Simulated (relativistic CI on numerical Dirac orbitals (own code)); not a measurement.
## Md⁴⁵⁺: q coefficients and field-shift factors

Method of calculation: Dirac-Coulomb-Breit CI, KLI orbitals optimised for each configuration, derivatives by finite differences, unscaled Slater integrals, QED left out (own radial code, finite nucleus).

Configuration list (outside the closed core [Ar] 3d10 4p6): 4s²4d¹⁰4f¹⁰, 4s²4d⁹4f¹¹, 4s²4d¹⁰4f⁸5s², 4s4d¹⁰4f¹¹, 4d¹⁰4f¹². Levels of other configurations are missing.

With x = (α/α₀)² − 1 an excitation energy changes as ω = ω₀ + qx; K = 2q/ω₀ is the relative enhancement. Terms are leading LS components, so labels can repeat. The field-shift factor is F = δν/δ⟨r²⟩ for the transition from the lowest level.

Lowest level 4s²4d¹⁰4f¹⁰ ⁵I8.

```tsv
Level	ω₀ (cm⁻¹)	q (cm⁻¹)	K	F (GHz/fm²)
4s²4d¹⁰4f¹⁰ ³G5	59311	929.5	0.0313	2.17
4s²4d¹⁰4f¹⁰ ³D2	69012	-744	-0.0216	2.16
4s²4d¹⁰4f¹⁰ ³H6	96139	16240	0.338	5.97
4s²4d¹⁰4f¹⁰ ³F4	112322	12420	0.221	5.9
4s²4d¹⁰4f¹⁰ ³F4	120041	8482	0.141	5.57
4s²4d¹⁰4f¹⁰ ⁵I7	159753	163300	2.04	30.5
4s²4d¹⁰4f¹⁰ ¹D2	163623	26800	0.328	9.94
4s²4d¹⁰4f¹⁰ ⁵I8	192061	152300	1.59	30.3
4s²4d¹⁰4f¹⁰ ⁵F5	213905	168500	1.58	33.2
4s²4d¹⁰4f¹⁰ ³G4	218398	162900	1.49	32.5
4s²4d¹⁰4f¹⁰ ⁵G6	221508	166600	1.5	33.3
4s²4d¹⁰4f¹⁰ ³L9	227672	152000	1.34	31.8
4s²4d¹⁰4f¹⁰ ⁵F3	229444	164600	1.43	33.2
```

At this charge energies of transitions that change n are usually good to better than 1 %, and those within a shell (Δn = 0) to a few per cent.
